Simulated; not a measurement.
Program: an electronic-structure code.

The input (input.yaml):

```yaml
crystal:
  periodic: [false, false, false]
  atoms:
    - { symbol: C, position_ang: [-1.264846, 0.728613, -0.555553] }
    - { symbol: Si, position_ang: [0.013638, -0.691141, -0.787781] }
    - { symbol: C, position_ang: [1.043625, -0.774449, 0.711308] }
    - { symbol: "N", position_ang: [1.565872, -1.260637, 1.708876] }
    - { symbol: H, position_ang: [-1.829978, 0.589546, 0.388147] }
    - { symbol: H, position_ang: [-1.994857, 0.687806, -1.390084] }
    - { symbol: H, position_ang: [-0.797454, 1.733519, -0.550775] }
    - { symbol: H, position_ang: [1.045447, -0.292512, -1.824392] }
    - { symbol: H, position_ang: [2.218543, -0.720745, 2.300255] }
basis:
  gaussian: { orbitals: def2-SVP }
hamiltonian:
  xc: revpbe
neb:
  order_check: false
  images: 7
  f_tol: 0.05
  max_iterations: 8
  optimiser: lbfgs
  climbing: immediate
  final_atoms:
    - { symbol: C, position_ang: [-1.264846, 0.728613, -0.555553] }
    - { symbol: Si, position_ang: [0.013638, -0.691141, -0.787781] }
    - { symbol: C, position_ang: [1.043625, -0.774449, 0.711308] }
    - { symbol: "N", position_ang: [1.565872, -1.260637, 1.708876] }
    - { symbol: H, position_ang: [-1.829978, 0.589546, 0.388147] }
    - { symbol: H, position_ang: [-1.994857, 0.687806, -1.390084] }
    - { symbol: H, position_ang: [-0.797454, 1.733519, -0.550775] }
    - { symbol: H, position_ang: [1.045447, -0.292512, -1.824392] }
    - { symbol: H, position_ang: [2.218543, -0.720745, 2.300255] }
  initial_path: idpp
```

Launched with:

```bash
$ dft run input.yaml --threads 2 --pin off --max-ram 3072MiB --backend cpu --events-out ev --progress --plain --runs-dir out
```

Problem. Does this input run?

Solution. The program refused the input.

```
Error: invalid value for `neb.final_atoms`: is identical to crystal.atoms — the two endpoints must differ for a path to exist
```

The revPBE/def2-SVP path search behind this (9 atoms in its input) lasted 0.04 s of wall time on 2 threads of AMD EPYC 7R43 (Zen 3). The host was shared with other jobs. The program was a development build.
